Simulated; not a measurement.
Pu2+, 92 electrons, occupied as [Rn] 5f5 6f1 (not the ground configuration). All-electron calculation, scalar-relativistic Kohn-Sham, exchange-only PBE, spin-polarised, spherical densities, point nucleus; open shells are filled with parallel spins first (spin-orbit coupling, left out, can overturn this in heavy ions). Program: a radial shooting solver on a logarithmic mesh with Libxc functionals.

Unscreened Slater integrals over Kohn-Sham orbitals (eV). They are taken over the spin-up orbitals.

| integral | value |
|---|---|
| F0(6f,6f) | 4.1589 |
| F2(6f,6f) | 2.2910 |
| F4(6f,6f) | 1.5369 |
| F6(6f,6f) | 1.1399 |
| F0(6f,5f) | 5.3337 |
| F2(6f,5f) | 0.65018 |
| F4(6f,5f) | 0.23488 |
| F6(6f,5f) | 0.13977 |
| G0(6f,5f) | 0.17513 |
| G2(6f,5f) | 0.18551 |
| G4(6f,5f) | 0.14039 |
| G6(6f,5f) | 0.10842 |
| F0(6f,6p) | 5.2541 |
| F2(6f,6p) | 0.87334 |
| G2(6f,6p) | 0.10858 |
| G4(6f,6p) | 0.093368 |
| F0(6f,6s) | 5.3060 |
| G3(6f,6s) | 0.076105 |
| F0(5f,5f) | 19.207 |
| F2(5f,5f) | 9.5022 |
| F4(5f,5f) | 6.1733 |
| F6(5f,5f) | 4.5189 |
| F0(5f,6p) | 15.891 |
| F2(5f,6p) | 7.2510 |
| G2(5f,6p) | 5.0163 |
| G4(5f,6p) | 3.6764 |
| F0(5f,6s) | 18.125 |
| G3(5f,6s) | 5.9358 |
| F0(6p,6p) | 14.309 |
| F2(6p,6p) | 7.8396 |
| F0(6p,6s) | 15.605 |
| G1(6p,6s) | 9.7071 |
| F0(6s,6s) | 17.525 |

Derived for the open shells (J is the average intra-shell exchange parameter used in DFT+U). 5f: F4/F2 = 0.650, F6/F2 = 0.476, J = (286 F2 + 195 F4 + 250 F6)/6435 = 0.7849 eV. 6f: F4/F2 = 0.671, F6/F2 = 0.498, J = (286 F2 + 195 F4 + 250 F6)/6435 = 0.1927 eV.

Time and hardware: the calculation behind this took 0.38 s of wall time on one thread of Arm Neoverse V2. The host was shared with other jobs.
